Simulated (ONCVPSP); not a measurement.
**Cutoff test, Th (Z = 90), ONCV**

Th (Z = 90), optimised norm-conserving Vanderbilt (ONCV), made with ONCVPSP 4.0.1 (PBE, scalar-relativistic). Core [Xe] 4f14 5d10, reference 6s2 6p6 6d2 7s2. Waves: 6s+7s: rc 2.35 bohr, ncon 3, nbas 7, qcut 5.4 1/bohr, 2 projectors; 6p: rc 2.65 bohr, ncon 4, nbas 7, qcut 5.9 1/bohr, 2 projectors, debl 1.5 Ha; 6d: rc 3.40 bohr, ncon 3, nbas 7, qcut 4.4 1/bohr, 2 projectors, debl 3.7 Ha; f scattering state at 0.02 Ha: rc 3.05 bohr, ncon 4, nbas 8, qcut 3.9 1/bohr, 2 projectors, debl 1.2 Ha. Local part: polynomial inside 2.35 bohr (lpopt 5, dvloc0 2 Ha). Core correction: none.

In the f channel the program set the typed energies aside and used -0.140, 1.060 Ha.

Question: For each optimised wave give the share of its norm inside rc, the residual kinetic energy above qcut (Ha) and the cutoffs (Ha) for errors of 10, 1, 0.1 and 0.01 mHa per electron.

Answer:

```csv
wave,norm inside rc,residual KE,10 mHa,1 mHa,0.1 mHa,0.01 mHa
6s,0.941,1.1e-06,7.5,9.9,11.6,13.3
7s,0.073,8.3e-07,6.3,9.2,11.3,13.1
6p,0.890,8.8e-08,6.0,9.7,12.1,13.8
p projector 2,0.108,2.5e-07,4.3,10.2,12.8,14.9
6d,0.652,6.9e-09,3.2,4.6,5.8,6.7
d projector 2,0.179,6.7e-05,5.8,7.2,9.6,21.1
f projector 1,0.946,2.1e-02,10.9,27.4,33.1,49.4
f projector 2,0.306,1.2e-01,21.6,35.7,40.1,56.4
```

The occupied waves need 9.9 Ha and 12 Ha for 1 and 0.1 mHa. The cutoffs count occupied waves only; projector 2 of the f channel, the hardest unoccupied one, needs 36 Ha at the loose tolerance.

Timing: the ONCVPSP run behind this took 4.3 s of wall time on one thread (processor not recorded).
